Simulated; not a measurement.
Reactions of `FCO[SiH2]BCl`.

Calculated with an electronic-structure code (gas phase, PBE0-D4/def2-TZVP geometries, no zero-point term in ΔE). CCSD(T)/CBS adds triple-zeta CCSD(T) − MP2 to the extrapolated MP2 energy (def2 sets, frozen cores). This one scheme is used for every species. DFT in def2-TZVPP. B3LYP here is the variant with VWN-RPA as its local correlation; programs differ in this. For Br outer-core shells are correlated without core-valence functions, which leaves a few kJ/mol of doubt a bond. Scalar relativity is left out up to krypton. Each species was taken in one conformer, which may not be the lowest. Close contacts that the SMILES don't draw, and that count in the energies: Br···B 2.32 Å in `BCBr`.

```json
{"reaction": "`FCO[SiH2]BCl` + `BCBr` → `FCO[SiH2]Br` + `BCBCl`", "ωB97M-V (eV)": "-2.04", "ωB97X-V (eV)": "-2.00", "MP2/CBS(def2) (eV)": "-2.10", "B3LYP-D4 (eV)": "-1.97"}
{"reaction": "`FCO[SiH2]BCl` + `N=C=O` → `O=C=NBCl` + `FCO[SiH3]`", "ωB97M-V (eV)": "-1.37", "ωB97X-V (eV)": "-1.32", "MP2/CBS(def2) (eV)": "-1.42", "B3LYP-D4 (eV)": "-1.39"}
{"reaction": "`FCO[SiH2]BCl` → `OC(F)B([SiH3])Cl`", "ωB97M-V (eV)": "0.90", "ωB97X-V (eV)": "0.91", "MP2/CBS(def2) (eV)": "0.98", "B3LYP-D4 (eV)": "0.92"}
{"reaction": "`FCO[SiH2]BCl` + BH₃ → `[SiH3]BCl` + `BOCF`", "ωB97M-V (eV)": "-0.65", "ωB97X-V (eV)": "-0.63", "MP2/CBS(def2) (eV)": "-0.59", "B3LYP-D4 (eV)": "-0.65"}
{"reaction": "`FCO[SiH2]BCl` + CH₄ → `C[SiH2]BCl` + `OCF`", "ωB97M-V (eV)": "0.90", "ωB97X-V (eV)": "0.91", "MP2/CBS(def2) (eV)": "0.92", "B3LYP-D4 (eV)": "0.94"}
{"reaction": "`FCO[SiH2]BCl` + SiH₄ → `[SiH3][SiH2]BCl` + `OCF`", "ωB97M-V (eV)": "0.79", "ωB97X-V (eV)": "0.75", "MP2/CBS(def2) (eV)": "0.80", "B3LYP-D4 (eV)": "0.75"}
{"reaction": "`FCO[SiH2]BCl` + HBr → `FCO[SiH2]Br` + `BCl`", "ωB97M-V (eV)": "-1.32", "ωB97X-V (eV)": "-1.27", "MP2/CBS(def2) (eV)": "-1.43", "B3LYP-D4 (eV)": "-1.26"}
{"reaction": "`FCO[SiH2]BCl` + H₂S → `S[SiH2]BCl` + `OCF`", "ωB97M-V (eV)": "0.26", "ωB97X-V (eV)": "0.26", "MP2/CBS(def2) (eV)": "0.20", "B3LYP-D4 (eV)": "0.25"}
```

Give the CCSD(T)/CBS values in the same order. (Estimate.)

The program gave: -1.99, -1.32, 0.93, -0.63, 0.90, 0.74, -1.31, 0.24 eV.

Largest T1 diagnostic: 0.018, for `N=C=O`.

Wall times of runs on species here (2 to 11 atoms): PBE0-D4/def2-TZVPP single point (20 runs), 0.25 to 6.5 s each on 2 to 4 threads; B3LYP-D4/def2-TZVPP single point (20 runs), 0.25 to 7.5 s each on 2 to 4 threads; wB97X-V/def2-TZVPP single point (20 runs), 0.45 to 14 s each on 2 to 4 threads; wB97M-V/def2-TZVPP single point (20 runs), 0.7 to 20 s each on 2 to 4 threads; PBE0-D4/def2-TZVP relaxation (20 runs), 0.6 s to 4.4 min each on 2 to 4 threads; PBE0-D4/def2-TZVP vibrational analysis (17 runs), 1.7 s to 3.2 min each on 2 threads. They ran on various AMD EPYC, Arm Neoverse and Intel Xeon processors (where recorded). Some hosts were shared, so the times are rough. The program was a development build.
